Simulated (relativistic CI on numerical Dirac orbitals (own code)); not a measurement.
Radial parameters of Pa39+

These numbers are calculated, not measured: Dirac-Coulomb-Breit CI, KLI orbitals optimised for each configuration, a model potential for QED, unscaled Slater integrals (own radial code, finite nucleus).

Slater integrals F^k, G^k are unscaled and averaged over j, outside the closed core [Ar] 3d10 4p6 4d10; ζ comes from projecting the Hamiltonian with its Breit term on Σ l·s of the shell.

- 4s²4f⁶: F^2(4f,4f) = 332470, F^4(4f,4f) = 217340, F^6(4f,4f) = 159140, ζ(4f) = 29132 cm⁻¹; <r>(4f) = 0.3175, <r^2>(4f) = 0.115 (bohr units).
- 4s²4f⁵5s: F^2(4f,4f) = 334980, F^4(4f,4f) = 219070, F^6(4f,4f) = 160450, ζ(4f) = 29635, G^3(4f,5s) = 44121 cm⁻¹; <r>(4f) = 0.3155, <r^2>(4f) = 0.1135, <r>(5s) = 0.5694, <r^2>(5s) = 0.3618 (bohr units).
- 4s²4f⁵5p: F^2(4f,4f) = 335150, F^4(4f,4f) = 219200, F^6(4f,4f) = 160540, ζ(4f) = 29688, F^2(4f,5p) = 135140, G^2(4f,5p) = 38755, G^4(4f,5p) = 37499, ζ(5p) = 474830 cm⁻¹; <r>(4f) = 0.3154, <r^2>(4f) = 0.1134, <r>(5p) = 0.6032, <r^2>(5p) = 0.4078 (bohr units).

Averages of the first 5 configurations, taken without configuration mixing, which lowers the lowest level and can move excited configurations by several eV; other configurations of the list can lie among them:

| Configuration | Parity | States | Average energy above the lowest level (eV) |
| --- | --- | --- | --- |
| 4s²4f⁶ | even | 3003 | 57.1 |
| 4s²4f⁵5s | odd | 4004 | 361.5 |
| 4s²4f⁵5p | even | 12012 | 491.5 |
| 4s4f⁷ | odd | 6864 | 1089.1 |
| 4s²4f⁵6s | odd | 4004 | 902.2 |

The calculation behind this took 1.1 s (wall time) on one thread (processor not recorded).
